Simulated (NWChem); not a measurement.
|  | SMILES | formula | geometry optimised at |
|---|---|---|---|
| A | CC(F)=C(F)F | C3H3F3 | B3LYP/6-31G* (spherical d) |
| B | O=C(O)[Si@H](F)Cl | CH2ClFO2Si | B3LYP/6-31G* (spherical d) |
| C | FC(C(F)F)=C | C3H3F3 | B3LYP/6-31G* (spherical d) |
| D | F[Si]1(Cl)OCO1 | CH2ClFO2Si | B3LYP/6-31G* (spherical d) |

Rank by dipole moment, lowest first, as NWChem gives it at B3LYP/def2-SVP. Flexible species stand in one conformer each, which need not be the lowest.

D (1.24 D), C (1.54 D), A (1.85 D), B (2.43 D)
